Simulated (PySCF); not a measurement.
CH₂B₂Br₂F₂.
InChI=1S/CH2B2Br2F2/c4-2(5)1-3(6)7/h1H2

Torsions of this conformer, `[F:1][B:2]([F:3])[CH2:4][B:5]([Br:6])[Br:7]`: F1–B2–C4–B5 -88°, B2–C4–B5–Br6 90°.

The closed-shell ground state was solved at several levels (PySCF, density fitting, gas phase). Geometry: GFN2-xTB, one conformer, isolated molecule. Relativistic effects, spin–orbit coupling among them, are left out although an element past zinc is present.

```json
{"level": "PBE0/pcSseg-1", "basis functions": "177", "HOMO (eV)": "-8.47", "LUMO (eV)": "-1.94", "gap (eV)": "6.53", "dipole (D)": "1.55"}
{"level": "wB97X-D/def2-SVPD", "basis functions": "204", "HOMO (eV)": "-10.31", "LUMO (eV)": "-0.23", "gap (eV)": "10.08", "dipole (D)": "1.62"}
```

(1) What might B3LYP/pcJ-1 (pcSseg-1 on Br) (237 basis functions) give for the same quantities?

(2) Over all these levels, which gives the widest orbital gap and which the narrowest?

(3) How far do the dipole and the HOMO energy spread over the levels?

## Answers

(1) HOMO -8.14 eV, LUMO -2.05 eV, gap 6.09 eV, dipole 1.54 D.

(2) wB97X-D/def2-SVPD (range-separated hybrid) has the widest, 10.08 eV, and B3LYP/pcJ-1 (pcSseg-1 on Br) (global hybrid, 20 % exact exchange) the narrowest, 6.09 eV. Functional and basis both differ between the two, so the spread mixes both effects.

(3) The dipole runs from 1.54 to 1.62 D (mean 1.57 D) and the HOMO from -10.31 to -8.14 eV.

Run times: 3 timed runs behind this (inputs of 9 atoms) took 48 s to 2.8 min of wall time each, on one thread of Arm Neoverse N1. Of these: PBE0/pcSseg-1 NMR shielding, 48 s; TDDFT wB97X-D/def2-SVPD, 84 s. This isn't a like-for-like benchmark. The hosts were shared with other jobs.
